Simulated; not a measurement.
```yaml
crystal:
  periodic: [false, false, false]
  atoms:
    - {symbol: B, position_ang: [0.250085, -1.146106, -0.039326]}
    - {symbol: B, position_ang: [1.129858, 0.309580, -0.072818]}
    - {symbol: C, position_ang: [0.275851, 1.430878, 0.009623]}
    - {symbol: C, position_ang: [-1.138016, -0.908235, 0.060446]}
    - {symbol: C, position_ang: [-0.517777, 0.313882, 0.042075]}
basis:
  gaussian: {orbitals: def2-SVPD}
hamiltonian: {xc: {name: PBE0-DH}}
scf: {omitted_lower_state_checks: [starts]}
```

```sh
$ dft run in.yaml --threads 2 --pin off --events-out ev --progress --plain --max-ram 4352MiB
```

Shortened log:

```
Functional definition: PBE0-DH
1006 factors; integrals over basis functions are off by at most 8.6e-4 eV
mean field evaluation 1: about -4438.1605 eV, gradient 3.7e1 eV
mean field evaluation 2: about -4438.1668 eV, gradient 3.7e1 eV
mean field evaluation 4: about -4441.8767 eV, gradient 8.3e0 eV
mean field evaluation 8: about -4442.0823 eV, gradient 1.4e-1 eV
mean field evaluation 16: about -4442.0824 eV, gradient 1.7e-4 eV
mean field -4442.08239568 eV, -163.2435170896 hartree, gradient 3.4e-6 eV, S^2 0.000000; 0 other end points of the search recorded, 0 dependent functions left out; unrestricted orbitals would lower it
5 core orbitals not correlated: weight in the atoms' cores, before any rotation towards them, 1.000 or more for the frozen orbitals, at most 0.000 for the correlated occupied ones
reference -4442.08241738 eV, -163.2435178869 hartree; 9, 9 occupied and 86, 86 virtual orbitals, 1006 factors
second order -21.19036767 eV of doubles, -0.00000000 eV of singles
Total energy: -4444.73121333 eV, -163.3408593430 hartree
Checks for a lower state left out: starts
```

Run time 1.8 s (2 threads of Arm Neoverse V1 on a shared host).

Correlated methods freeze 5 core orbitals. The restricted singlet is unstable: a solution with broken spin symmetry lies lower.
